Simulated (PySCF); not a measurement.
# Electron correlation in Po (polonium, neutral)

[Xe] 4f14 5d10 6s1 6p5, high-spin 3P determinant (an excited configuration). All numbers are calculated (PySCF 2.14, the spin-free X2C one-electron Hamiltonian (Gaussian nucleus), in x2c-TZVPPall (11s7p6d3f, 83 functions)). Frozen: [Kr] 4d10 4f14; 24 electrons correlated.

MP2 pair energies summed by pair of shells (mhartree):

```tsv
pair	energy	share (%)
5d-5d	-230.47	39.5
5d-6p	-113.47	19.4
6p-6p	-88.49	15.2
5p-5d	-61.39	10.5
5d-6s	-21.20	3.6
5p-5p	-18.72	3.2
5s-5d	-14.95	2.6
6s-6p	-12.12	2.1
5p-6p	-8.89	1.5
5s-5p	-7.44	1.3
5p-6s	-3.76	0.6
5s-5s	-1.78	0.3
5s-6p	-0.76	0.1
5s-6s	-0.41	0.1
```

Total MP2 correlation energy: -583.85 mhartree.

Same-spin part -205.51 and opposite-spin part -378.34 mhartree; SCS-MP2 scales them by 1/3 and 6/5 to -522.51 mhartree.

This basis was not built for core-valence correlation, so the inner-shell part is incomplete.
